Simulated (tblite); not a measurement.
C7H6N (doublet state).
Geometry (GFN2-xTB, Å), atoms numbered from 1 in this order:
```xyz
14
C7H6N angstrom
C      4.0239    0.2222    1.0736
C      2.8699    0.3597    0.7545
C      1.5722    0.5059    0.3881
C      0.4092    0.6648    0.0955
C     -0.9614    0.7906   -0.3137
C     -1.9220    0.0618    0.6253
C     -1.0776    0.1718   -1.7334
N     -1.3557    0.7937   -2.7364
H      5.0292    0.1046    1.3464
H     -1.2318    1.8491   -0.3935
H     -1.8952    0.5258    1.6098
H     -2.9378    0.1214    0.2399
H     -1.6436   -0.9858    0.7281
H     -0.8801   -0.9061   -1.7063
```

Level: GFN2-xTB in tblite, geometry and Hessian alike; calculated harmonic values, unscaled, isolated species. Against measured fundamentals such values can be off by several per cent, at times by over 20. One conformer, not necessarily the lowest. Open shells enter through the occupations alone, without spin polarisation, and single modes of such species can be off by tens of per cent.

Harmonic wavenumbers (cm⁻¹): 51.4, 96.9, 102.3, 184.9, 194.7, 212.4, 307.4, 360.7, 375.7, 380.1, 428.7, 474.8, 636.7, 637.6, 709.1, 813.9, 820.1, 994.5, 1038.2, 1078.0, 1154.6, 1194.5, 1212.8, 1297.3, 1403.0, 1485.2, 1487.0, 1838.4, 2210.1, 2312.7, 2816.9, 2931.5, 3027.0, 3031.5, 3038.1, 3404.8.

A = 4612, B = 942.3, C = 811.6 MHz; mass 104.050 u (most abundant isotopes); point group C1, symmetry number 1; spin multiplicity 2.

**Question.** Zero-point energy?

**Answer.** Half the sum of the wavenumbers: 21872 cm⁻¹ = 62.53 kcal/mol.

**Question.** Entropy at 298.15 K, 1 bar (ideal gas, RRHO, classical rotation)?

**Answer.** Translation 39.86, rotation 28.90, vibration 26.26, spin (R ln 2) 1.38: S = 96.4 cal/(mol K).

**Question.** And Cp and H(298.15 K) − H(0)?

**Answer.** Cp = 34.39 cal/(mol K), of which vibrations give 26.44 (their classical limit is 36 R = 71.5); H(298.15 K) − H(0) = 6.55 kcal/mol without the zero-point energy, 4.18 from vibrations.

**Question.** Which modes carry the vibrational entropy at 298.15 K?

**Answer.** 51.4 cm⁻¹: 4.76; 96.9 cm⁻¹: 3.52; 102.3 cm⁻¹: 3.41; 184.9 cm⁻¹: 2.28; 194.7 cm⁻¹: 2.18; 212.4 cm⁻¹: 2.02 cal/(mol K); the other 30 give 8.09 together.

**Question.** What must be added to the electronic energy to get the Gibbs energy at 298.15 K and 1 bar?

**Answer.** ZPE + [H(298.15 K) − H(0)] − T·S = 62.53 + 6.55 − 28.74 = 40.34 kcal/mol.

Hindered rotation and anharmonicity are outside this model. Other conformers, if any are populated, would add a mixing term that is left out. The structure is chiral; the term R ln 2 for an equal mix with its mirror image is left out.

Run time: the GFN2-xTB harmonic vibrations run behind this (14 atoms in its input) took 0.39 s on one thread of Arm Neoverse V1. The host was shared with other jobs, which can slow a run.
